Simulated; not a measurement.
All-electron atom: La29+ in [Ar] 3d10.

All-electron calculation, Dirac Kohn-Sham, exchange-only PBE, spin-unpolarised, spherical densities, finite nucleus; Fermi nuclear charge, rms radius 4.855 fm. Program: a radial shooting solver on a logarithmic mesh with Libxc functionals.

Energy parts (eV):
total: -219305.93
kinetic: 235288.60
electron-nucleus: -503277.12
Hartree: 53257.96
exchange: -4575.37

Orbitals (lengths in bohr, moments of r in powers of bohr; r(90%) holds 90 % of the orbital's charge):
| orbital | occ. | eigenvalue (eV) | <1/r> | r(90%) | <r> | small-component weight |
|---|---|---|---|---|---|---|
| 1s1/2 | 2 | -39744.67 | 62.02 | 0.0452 | 0.02506 | 4.44e-02 |
| 2s1/2 | 2 | -7157.191 | 14.63 | 0.166 | 0.1067 | 9.66e-03 |
| 2p1/2 | 2 | -6813.552 | 14.60 | 0.147 | 0.08966 | 9.69e-03 |
| 2p3/2 | 4 | -6398.047 | 13.28 | 0.155 | 0.09572 | 9.13e-03 |
| 3s1/2 | 2 | -2249.996 | 5.362 | 0.410 | 0.2797 | 3.05e-03 |
| 3p1/2 | 2 | -2105.927 | 5.282 | 0.403 | 0.2688 | 2.99e-03 |
| 3p3/2 | 4 | -2021.367 | 4.954 | 0.418 | 0.2800 | 2.84e-03 |
| 3d3/2 | 4 | -1772.855 | 4.826 | 0.388 | 0.2494 | 2.73e-03 |
| 3d5/2 | 6 | -1754.328 | 4.742 | 0.393 | 0.2529 | 2.68e-03 |

The highest occupied level is 3d5/2 at -1754.3 eV. Summed over all electrons, <r^2> = 1.543 bohr^2, which gives a Langevin (diamagnetic) susceptibility term of -1.22 x 10^-6 cm^3/mol. The electron density at the nucleus is 3.501e+05 e/bohr^3.

Timing: the calculation behind this took 0.07 s on one thread (processor not recorded).
